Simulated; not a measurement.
Consider the cleavage of the Al–B bond: `CN[BH][AlH2]` + `C[SiH2]N` → `C[SiH2][NH][AlH2]` + `BNC`.

Isolated molecules relaxed with PBE0-D4/def2-TZVP; ΔE leaves out vibrations. CBS: MP2 limit from def2 TZ/QZ plus the TZ coupled-cluster correction, frozen cores. DFT in def2-TZVPP. B3LYP here is the variant with VWN-RPA as its local correlation; programs differ in this. One conformer a species, not always the lowest.

```csv
level,ΔE (kJ/mol),difference from CCSD(T)/CBS
PBE-D4,-131.0,14.2
r2SCAN-D4,-145.2,0.0
PBE0-D4,-134.9,10.3
B3LYP-D4,-146.5,-1.3
ωB97X-V,-142.6,2.6
ωB97M-V,-147.0,-1.8
B2PLYP,-148.6,-3.4
PBE,-129.1,16.1
r2SCAN,-144.7,0.5
PBE0,-133.2,12.0
B3LYP,-143.4,1.8
HF/def2-TZVPP,-153.3,-8.1
MP2/def2-TZVPP,-154.2,-9.0
SCS-MP2/def2-TZVPP,-153.2,-8.0
CCSD/def2-TZVPP,-146.5,-1.3
CCSD(T)/def2-TZVPP,-145.9,-0.7
HF/def2-QZVPP,-154.4,-9.2
MP2/def2-QZVPP,-154.2,-9.0
SCS-MP2/def2-QZVPP,-153.1,-7.9
HF/CBS(def2),-154.5,-9.3
MP2/CBS(def2),-153.5,-8.3
CCSD/CBS(def2),-145.8,-0.6
CCSD(T)/CBS,-145.2,0
```

Largest T1 diagnostic among the species: 0.014.

The D4 term adds −3.1 kJ/mol with B3LYP and −1.7 kJ/mol with PBE0; it sums over pairs of atoms, weighted by their polarisabilities, and B3LYP, whose exchange is more repulsive, gets the larger term. From PBE to PBE0 (25 % exact exchange), in def2-TZVPP and without D4, ΔE moves by −4.1 kJ/mol.

CCSD(T)/CBS has its own doubt, a few kJ/mol and more with outer-core shells, so smaller differences from it don't rank the levels.

Wall-clock times of runs on species here (9 to 12 atoms): PBE-D4/def2-TZVPP single point (4 runs), 0.9 to 3.5 s each; r2SCAN-D4/def2-TZVPP single point (4 runs), 1.5 to 7.5 s each; MP2/def2-QZVPP single point (4 runs), 4.6 to 40 s each; PBE0-D4/def2-TZVP vibrational analysis (3 runs), 28 s to 3.1 min each. They ran on 2 to 4 threads of Arm Neoverse V1 or Arm Neoverse V2 (where recorded). Some hosts were shared with other jobs. The program was a development build.
